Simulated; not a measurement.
Reactions of `NC1=N[SiH2]S1`.

Program: an electronic-structure code. Geometries: PBE0-D4/def2-TZVP. ΔE: electronic, gas phase. CCSD(T)/CBS is the MP2 limit (def2-TZVPP, def2-QZVPP) plus CCSD(T) − MP2 in def2-TZVPP, frozen cores. This one scheme is used for every species, atoms too. DFT in def2-TZVPP. B3LYP here is the variant with VWN-RPA as its local correlation; programs differ in this. No spin–orbit coupling; open shells (•) take unrestricted orbitals. Spin–orbit coupling would lower the free atoms: a little for C, S, Si. One conformer a species, not always the lowest.

```
                                     reaction  B3LYP-D4 (kcal/mol)  CCSD(T)/CBS(def2) (kcal/mol)
`NC1=N[SiH2]S1` → C• + 4 H• + 2 N• + S• + Si•                792.5                         788.6
            `NC1=N[SiH2]S1` → `N=C1N[SiH2]S1`                 -3.5                          -2.8
`NC1=N[SiH2]S1` + H₂O → `OC1=N[SiH2]S1` + NH₃                  3.7                           3.9
`NC1=N[SiH2]S1` + H–F → `FC1=N[SiH2]S1` + NH₃                 11.2                          12.3
```

Largest T1 diagnostic: 0.015, for `FC1=N[SiH2]S1`.

Wall-clock times of runs on species here (2 to 9 atoms): CCSD(T)/def2-QZVPP single point (3 runs), 0.75 to 10 s each on 2 threads; CCSD(T)/def2-TZVPP single point (7 runs), 0.25 s to 1.9 min each on 2 to 4 threads. They ran on various AMD EPYC and Arm Neoverse processors (where recorded). Some hosts were shared with other jobs. The program was a development build.
